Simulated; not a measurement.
Reaction (formal exchange of groups at the Si–C bond): `OC[SiH2]S` + `BC` → `BC[SiH2]S` + CH₃OH

Computed with an electronic-structure code on PBE0-D4/def2-TZVP structures; ΔE is electronic, products minus reactants. CCSD(T)/CBS is the MP2 limit (def2-TZVPP, def2-QZVPP) plus CCSD(T) − MP2 in def2-TZVPP, frozen cores. This one scheme is used for every species. Functionals use def2-TZVPP. HSE06 is defined as in plane-wave codes. One conformer a species, not always the lowest.

```json
{"level": "LDA (SPW92)", "ΔE (kJ/mol)": "-25.1", "difference from CCSD(T)/CBS": "3.2"}
{"level": "PBE-D4", "ΔE (kJ/mol)": "-27.5", "difference from CCSD(T)/CBS": "0.8"}
{"level": "B97M-V", "ΔE (kJ/mol)": "-26.7", "difference from CCSD(T)/CBS": "1.6"}
{"level": "r2SCAN0-D4", "ΔE (kJ/mol)": "-28.3", "difference from CCSD(T)/CBS": "0.0"}
{"level": "r2SCAN", "ΔE (kJ/mol)": "-27.6", "difference from CCSD(T)/CBS": "0.7"}
{"level": "PBE0", "ΔE (kJ/mol)": "-27.7", "difference from CCSD(T)/CBS": "0.6"}
{"level": "r2SCANh", "ΔE (kJ/mol)": "-27.8", "difference from CCSD(T)/CBS": "0.5"}
{"level": "HSE06", "ΔE (kJ/mol)": "-27.8", "difference from CCSD(T)/CBS": "0.5"}
{"level": "BHLYP", "ΔE (kJ/mol)": "-24.7", "difference from CCSD(T)/CBS": "3.6"}
{"level": "CCSD/def2-SVP", "ΔE (kJ/mol)": "-23.9", "difference from CCSD(T)/CBS": "4.4"}
{"level": "CCSD(T)/def2-SVP", "ΔE (kJ/mol)": "-24.8", "difference from CCSD(T)/CBS": "3.5"}
{"level": "CCSD/def2-TZVPP", "ΔE (kJ/mol)": "-27.8", "difference from CCSD(T)/CBS": "0.5"}
{"level": "CCSD(T)/def2-TZVPP", "ΔE (kJ/mol)": "-28.8", "difference from CCSD(T)/CBS": "-0.5"}
{"level": "HF/def2-QZVPP", "ΔE (kJ/mol)": "-25.2", "difference from CCSD(T)/CBS": "3.1"}
{"level": "HF/CBS(def2)", "ΔE (kJ/mol)": "-25.2", "difference from CCSD(T)/CBS": "3.1"}
{"level": "MP2/CBS(def2)", "ΔE (kJ/mol)": "-30.2", "difference from CCSD(T)/CBS": "-1.9"}
{"level": "CCSD(T)/CBS", "ΔE (kJ/mol)": "-28.3", "difference from CCSD(T)/CBS": "0"}
```

(1) What do rigid-rotor, harmonic-oscillator terms from PBE0-D4/def2-TZVP frequencies (298.15 K, 1 bar) make of the CCSD(T)/CBS value? (Estimate.)

Largest T1 diagnostic among the species: 0.011.

Results:

(1) Computed: ΔZPE = +4.4 kJ/mol, ΔH = -24.0 kJ/mol, ΔS = 1 J/(mol·K), ΔG = -24.2 kJ/mol. Modes under 50 cm⁻¹ make the entropy rough.

In def2-TZVPP, CCSD(T) changes the Hartree–Fock value by −4.0 kJ/mol (the triples alone add −1.0 kJ/mol) and MP2 changes it by −5.8 kJ/mol. Leaving LDA and LC-ωPBE aside and taking each functional with its dispersion term where it has one, the values, not all of them listed here, spread over 6.1 kJ/mol, from PBE-QIDH to CAM-B3LYP-D4. At CCSD(T), def2-SVP lies +3.5 kJ/mol from the extrapolated value and def2-TZVPP −0.5 kJ/mol.

CCSD(T)/CBS has its own doubt, a few kJ/mol and more with outer-core shells, so smaller differences from it don't rank the levels.

Wall times of runs on species here (6 to 11 atoms): CCSD(T)/def2-SVP single point (4 runs), 0.55 to 4.3 s each; PBE0-D4/def2-TZVPP single point (4 runs), 1.2 to 4.7 s each; B3LYP-D4/def2-TZVPP single point (4 runs), 1.6 to 7.5 s each; B97M-V/def2-TZVPP single point (4 runs), 3.1 to 16 s each; CCSD(T)/def2-TZVPP single point (4 runs), 6.5 s to 8.1 min each; PBE0-D4/def2-TZVP vibrational analysis (4 runs), 29 s to 3.4 min each. They ran on 2 to 4 threads of Arm Neoverse V1 (where recorded). Some hosts were shared, so the times are rough. The program was a development build.
